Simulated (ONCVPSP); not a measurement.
**Pseudopotentials across the periodic table**

Generated with ld1.x 7.5 (TM, RRKJ, ultrasoft, PAW), atompaw 4.2 or ONCVPSP 4.0.1. The cutoff is in Ry: for ld1.x and atompaw files where the sum of valence levels is converged to 10 mRy in a Bessel basis, for ONCV files where the hardest occupied wave has 1 mHa per electron of residual kinetic energy. The error is the largest all-electron minus pseudo excitation energy over each file’s own four to seven test configurations (ionisations up to +4, promotions, holes and added fractions of an electron), all of which were solved. The labels leave out finer settings (local radius, basis sizes, second energies), which also bear on the numbers. Spin-polarised tests are not counted. The rows are a selection from randomly drawn settings: files with unsolved tests, undetermined cutoffs or missed reference levels are left out.

A true bound ghost makes a file unfit for plane-wave use even where its test errors are small: the radial tests pick states by their node count and pass the ghost by.

| element | potential | cutoff (Ry) | largest error (meV) | bound ghosts |
| --- | --- | --- | --- | --- |
| Mg | ONCV, PBE, scalar-relativistic, rc 0.40/1.00/0.95 (spd), local smoothed, core correction yes, reference 2s2 2p6 3s2, qcut 26/13.1/8.9, projectors 2/1/2 | 589 | -36 | s |
| Mn | ONCV, PW91, fully relativistic, rc 1.40/0.90/1.55/1.78 (spdf), local smoothed, core correction no, reference 3s2 3p6 3d5 4s1, qcut 10.2/10.9/10.6/6.7, projectors 2/2/1/2 | 90 | +176 | none |
| Sb | ONCV, LDA (Perdew-Wang 92), scalar-relativistic, rc 1.05/1.25/1.55 (spd), local smoothed, core correction yes, reference 4s2 4p6 4d10 5s2 5p3, qcut 9.3/10.1/7.9, projectors 3/2/1 | 85 | -13 | none |
| Au | ONCV, PBE, scalar-relativistic, rc 1.45/1.45/1.55/0.85 (spdf), local smoothed, core correction no, reference 4f14 5s2 5p6 5d10 6s1, qcut 8.5/9.7/6.5/19.6, projectors 2/2/2/3 | 353 | +139 | s, p |
| Hg | ONCV, PBEsol, scalar-relativistic, rc 1.45/1.75/2.25 (spd), local smoothed, core correction no, reference 5s2 5p6 5d10 6s1.5, qcut 10.6/7.1/7.2, projectors 2/1/2 | 71 | -13 | none |
| Pb | ONCV, PBE, fully relativistic, rc 2.14/1.70/1.95 (spd), local smoothed, core correction no, reference 5s2 5p6 5d10 6s2 6p2, qcut 9.8/7.8/7.4, projectors 2/3/2 | 43 | -8.0 | none |
| Bk | ONCV, PBE, scalar-relativistic, rc 1.95/2.55/2.50/1.15 (spdf), local smoothed, core correction yes, reference 5f9 6s2 6p6, qcut 6.6/6.7/3.3/8.3, projectors 2/3/2/2 | 518 | +57 | s, p |

Fill in the row for Be: ONCV, LDA (Perdew-Zunger), scalar-relativistic, rc 2.16/2.10/2.16 (spd), local smoothed, core correction yes, reference 2s2, qcut 4.8/4.3/5.5, projectors 1/2/2.

cutoff 11 Ry, largest error +10 meV, bound ghosts: none.

Fill in the row for Rb: ONCV, LDA (Perdew-Wang 92), scalar-relativistic, rc 2.45/2.60/2.00 (spd), local smoothed, core correction yes, reference 4s2 4p6 5s0.5, qcut 4.2/6.1/4, projectors 2/2/2.

cutoff 14 Ry, largest error -0.5 meV, bound ghosts: none.

Fill in the row for No: ONCV, PBE, scalar-relativistic, rc 2.25/2.35/3.90 (spd), local smoothed, core correction yes, reference 6s2 6p6 6d1 7s0.5, qcut 5.4/6.4/3.2, projectors 2/2/2.

cutoff 20 Ry, largest error -37 meV, bound ghosts: none.

Run times: 10 timed runs behind this took 2.1 to 11 s of wall time each (median 5.9 s), on one thread (processor not recorded).
